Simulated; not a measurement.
BrFH₃NSi₂. Total charge 0; spin multiplicity 1. The bonds changed during the relaxation, so this is another structure than the one it started from.

```
atom   x (Å)   y (Å)   z (Å)
  F1  -1.402  -1.906  -0.358
 Si2  -0.627  -1.345  -1.663
 Br3  -1.195   1.996   1.158
  N4   0.278  -0.083  -0.914
 Si5   0.349   0.454   0.733
  H6   0.827   0.467  -1.564
  H7   1.662   1.096   0.965
  H8   0.108  -0.679   1.643
```

(1) List the harmonic frequencies (cm⁻¹, unscaled) at PBE0-D4/def2-TZVP. (An estimate is asked.)

(2) Is this a minimum?

(3) Give the ideal-gas thermochemistry at 298.15 K and 1 bar (rigid rotor, harmonic oscillator; point group C1, symmetry number 1).

(4) And at 400, 500, 600, 800 and 1000 K?

(5) Rotational constants (cm⁻¹)?

## Answers

(1) The calculation gave: 24, 92, 151, 236, 373, 426, 554, 566, 671, 769, 832, 870, 929, 941, 1190, 2251, 2293, 3575.

(2) Yes, all 18 modes are real.

(3) Zero-point energy 100.2 kJ/mol; H(298) − E = 121.2 kJ/mol; entropy 372.6 J/(mol·K), of which translation 173.1, rotation 121.7, vibration 77.8; G(298) − E = 10.1 kJ/mol. Modes under 100 cm⁻¹ are hindered rotations or soft bends, so the harmonic entropy is rough.

(4) 
| T (K) | H − E (kJ/mol) | S (J/mol/K) | G − E (kJ/mol) |
| --- | --- | --- | --- |
| 400 | 132.5 | 405.3 | -29.6 |
| 500 | 145.0 | 433.1 | -71.5 |
| 600 | 158.5 | 457.6 | -116.1 |
| 800 | 187.5 | 499.2 | -211.9 |
| 1000 | 218.3 | 533.6 | -315.3 |

(5) 0.1461, 0.028, 0.02631.

Wall times of runs on this molecule (8 atoms): PBE0-D4/def2-TZVP relaxation, 48 s; PBE0-D4/def2-TZVP vibrational analysis, 1.9 min. They ran on 4 threads of Arm Neoverse V2. The hosts were shared, so the times are rough. The program was a development build.
